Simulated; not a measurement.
`C[Si](O)(F)S` + HCl → `C[Si](O)(F)Cl` + H₂S at 298.15 K and 1 bar (ligand exchange at the Si–S bond).

Computed with an electronic-structure code on PBE0-D4/def2-TZVP structures; ΔE is electronic, products minus reactants. CBS: MP2 limit from def2 TZ/QZ plus the TZ coupled-cluster correction, frozen cores. This one scheme is used for every species. One conformer a species, not always the lowest.

```
        species  CCSD(T)/CBS energy (Eh)  H − E (kJ/mol)  S (J/(mol·K))
 `C[Si](O)(F)S`               -903.05804           191.3          362.1
            HCl               -460.38127            26.6          186.8
`C[Si](O)(F)Cl`               -964.48585           168.8          345.4
            H₂S               -398.97279            49.9          205.7
```

H − E and S are ideal-gas, rigid-rotor, harmonic terms from PBE0-D4/def2-TZVP, for one conformer and one mirror image of each species. 1 Eh = 2625.50 kJ/mol, R = 8.31446 J/(mol·K).

Problem. By hand: ΔE, ΔH, ΔS and ΔG.

Solution. ΔE = (-964.48585) + (-398.97279) − (-903.05804) − (-460.38127) = -0.01933 Eh = -50.8 kJ/mol. Δ(H − E) = 168.8 + 49.9 − 191.3 − 26.6 = 0.8, so ΔH = -50.0 kJ/mol. ΔS = 345.4 + 205.7 − 362.1 − 186.8 = 2.2 J/(mol·K). ΔG = -50.0 − 298.15 × (2.2)/1000 = -50.7 kJ/mol.

Problem. By hand: the equilibrium constant, and the temperature at which ΔG would vanish if ΔH and ΔS stayed fixed.

Solution. log₁₀ K = −ΔG/(RT ln 10) = 8.9. ΔH and −TΔS have one sign here, so there is no such temperature. One of them is within its doubt of zero, so this could turn.

The number of gas molecules stays the same, so ΔS is small and ΔH decides. A doubt of 5 kJ/mol in ΔE shifts log₁₀ K by 0.9 here. Other conformers and mirror images would add mixing entropy, several J/(mol·K) or more a flexible species. These are equilibria of isolated gas molecules and say nothing of rates. Largest T1 diagnostic: 0.011 (customary marks: 0.02 for closed shells, 0.045 for open ones).

Wall times of runs on species here (2 to 10 atoms): PBE0-D4/def2-TZVP relaxation (4 runs), 0.6 to 33 s each; PBE0-D4/def2-TZVP vibrational analysis (4 runs), 1.5 s to 2.2 min each. They ran on 2 to 4 threads of Arm Neoverse V1 (where recorded). Some hosts were shared with other jobs. The program was a development build.
